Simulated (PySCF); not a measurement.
C5H14As2.
InChI=1S/C5H14As2/c1-3-7-5-4-6-2/h6-7H,3-5H2,1-2H3

A linear-response calculation (PySCF, def2-SVPD basis, gas phase, vertical, core orbitals frozen in the response) gave these numbers; the functional is withheld.

Orbital energies (eV): HOMO-3 -10.24, HOMO-2 -9.46, HOMO-1 -8.28, HOMO -7.83, LUMO 1.00, LUMO+1 1.10, LUMO+2 1.54.

```
state  E (eV)       f  main configurations (H = HOMO, L = LUMO)
   S1    6.06   0.050                                 H→L (78%)
   S2    6.16   0.168                   H→L+1 (65%), H-1→L (9%)
   S3    6.34  0.0058   H-1→L+1 (39%), H→L+2 (33%), H→L+3 (10%)
   S4    6.34   0.092   H-1→L (36%), H→L+3 (24%), H-1→L+2 (10%)
   S5    6.81   0.318   H→L+4 (40%), H→L+5 (12%), H-1→L+6 (11%)
   S6    6.88   0.039    H→L+6 (29%), H-1→L+4 (25%), H→L+3 (8%)
```

Triplets, Tamm–Dancoff:

| state | E (eV) | λ (nm) | main configurations (H = HOMO, L = LUMO) |
| --- | --- | --- | --- |
| T1 | 5.22 | 237.3 | H→L (48%), H→L+5 (11%), H-1→L+3 (10%) |
| T2 | 5.30 | 234.1 | H-1→L (27%), H→L+1 (15%), H→L+2 (9%) |
| T3 | 5.31 | 233.5 | H→L+1 (35%), H-1→L+2 (16%), H→L+3 (10%) |
| T4 | 5.40 | 229.7 | H-1→L+1 (37%), H→L+2 (25%) |

Vertical ionisation energy by ΔSCF with the same functional: 8.50 eV. Mean static polarisability: 128.6 au.

Question: Name the functional.
A. PBE
B. B3LYP
C. CAM-B3LYP
D. HF

Answer: C. CAM-B3LYP is range-separated, 19% exact exchange at short range and 65% at long range (ω = 0.33 bohr⁻¹). In this run −ε(HOMO) = 7.83 eV differs from the ΔSCF value by -0.67 eV, and S1 differs from the orbital gap of 8.83 eV by -2.77 eV. The ratio −ε(HOMO)/IP is 0.92. Usual ranges for neutral molecules in this basis: 0.85 to 0.93 with CAM-B3LYP, 0.5 to 0.7 with PBE, 0.67 to 0.83 with B3LYP; Hartree–Fock can't fall below 1, since the ion's relaxation only lowers the ΔSCF value. The other options: PBE, a GGA without exact exchange; HF, time-dependent Hartree–Fock, 100% exact exchange; B3LYP, a global hybrid with 20% exact exchange.

Method used: PySCF, TDDFT CAM-B3LYP/def2-SVPD, vertical, gas phase, core orbitals frozen in the response. The structure is a single PBE0-D3(BJ)/def2-SVP conformer in the gas phase; no vibrational or solvent corrections. The CAM-B3LYP/def2-SVPD calculation is non-relativistic and has no spin–orbit coupling, an omission that weighs most on arsenic.

Timing: the TDDFT CAM-B3LYP/def2-SVPD run behind this (21 atoms in its input) took 18 min on one thread of Intel Xeon at 2.5 GHz, with a peak memory of 1.5 GiB. The host was shared with other jobs, which can slow a run.
